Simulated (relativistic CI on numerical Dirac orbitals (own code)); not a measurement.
Computed by Dirac-Coulomb-Breit CI, separate exchange-only KLI orbitals for each configuration, QED by a radiative potential, unscaled Slater integrals (own radial code, finite nucleus).

The strongest absorption lines from the ground level of an ion, among the configurations computed and to levels below about 14000 eV (vacuum wavelength in Å, gf): 0.8930 (0.021), 0.9102 (0.031), 1.0127 (0.039), 1.0523 (0.072), 1.3483 (0.089), 1.4988 (0.27), 4.8615 (1.1), 43.060 (0.051).

Problem. Which ion is it?
A. Th79+
B. Sg93+
C. Sg95+
D. Fl103+

Solution. C. Sg95+ has 11 electrons and the ground level 3s ²S1/2; the strongest line goes to 3p ²P°3/2. The pattern of lines fixes the number of electrons, and along that sequence the line energies rise steadily with the charge (about as its square where n changes within one kind of shell, about linearly where n is kept but much faster in heavy ions where fine structure, which grows about as Z⁴, sets the gap, and irregularly where shells cross), which fixes Z. Configurations outside the model, such as inner-shell arrays, can give stronger lines. At this charge energies of transitions that change n are usually good to better than 1 %, and those within a shell (Δn = 0) to a few per cent.

The calculation behind this took 1.1 s of wall time on one thread (processor not recorded).
